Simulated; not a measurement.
C₆H₁₄B, charge +1, singlet, at a GFN2-xTB geometry (a state made from the parent by changing its charge); MP2/pc-1.

The program was given this input:
Input:
```yaml
crystal:
  periodic: [false, false, false]
  atoms:
    - {symbol: C, position_ang: [-2.32616295, -1.08860947, 0.55634532]}
    - {symbol: C, position_ang: [-1.34362970, -0.70306038, -0.43238568]}
    - {symbol: B, position_ang: [0.05146524, -0.22426820, -0.22094325]}
    - {symbol: C, position_ang: [0.35849703, 1.32689589, -0.03041121]}
    - {symbol: C, position_ang: [-0.80759632, 2.28514476, 0.15813104]}
    - {symbol: C, position_ang: [1.29928609, -1.21794760, -0.21644164]}
    - {symbol: C, position_ang: [2.67752649, -0.61603859, -0.00734129]}
    - {symbol: H, position_ang: [-1.94350072, -1.10742686, 1.57286319]}
    - {symbol: H, position_ang: [-3.18105641, -0.40227735, 0.49152355]}
    - {symbol: H, position_ang: [-2.77147817, -2.05409315, 0.29082265]}
    - {symbol: H, position_ang: [-1.71325019, -0.72706126, -1.45692747]}
    - {symbol: H, position_ang: [0.92898514, 1.61354039, -0.91999808]}
    - {symbol: H, position_ang: [1.05139283, 1.42536779, 0.80877176]}
    - {symbol: H, position_ang: [-1.47378036, 2.28506970, -0.70048760]}
    - {symbol: H, position_ang: [-0.41937976, 3.29461408, 0.28059690]}
    - {symbol: H, position_ang: [-1.38192065, 2.04476944, 1.04908082]}
    - {symbol: H, position_ang: [1.28050917, -1.75765258, -1.16725081]}
    - {symbol: H, position_ang: [1.10899677, -1.96940341, 0.55507275]}
    - {symbol: H, position_ang: [3.42028447, -1.41076326, -0.05522584]}
    - {symbol: H, position_ang: [2.76733441, -0.14169839, 0.96624108]}
    - {symbol: H, position_ang: [2.92201324, 0.11004846, -0.77774603]}
basis:
  gaussian:
    orbitals: pc-1.json
total_charge: 1
magnetization: {spin_polarized: false}
correlation: {method: mp2}
```
The basis file holds pc-1 in the JSON format of the Basis Set Exchange.

### Question
Predict the main parts of the log of this run.

### Answer

```
Functional definition: HF
1839 factors; integrals over basis functions are off by at most 1.2e-3 eV
mean field evaluation 1: about -7059.0569 eV, gradient 5.1e1 eV
mean field evaluation 2: about -7059.2663 eV, gradient 5.1e1 eV
mean field evaluation 4: about -7066.4225 eV, gradient 5.1e0 eV
mean field evaluation 8: about -7066.5367 eV, gradient 8.8e-2 eV
mean field -7066.53674911 eV, -259.6904356590 hartree, gradient 3.9e-6 eV, S^2 0.000000; 0 other end points of the search recorded, 0 dependent functions left out
7 core orbitals not correlated
reference -7066.53674911 eV, -259.6904356590 hartree; 20, 20 occupied and 141, 141 virtual orbitals, 1839 factors
second order -24.70471687 eV of doubles, -0.00000000 eV of singles
Total energy: -7091.24146597 eV, -260.5983172585 hartree
```
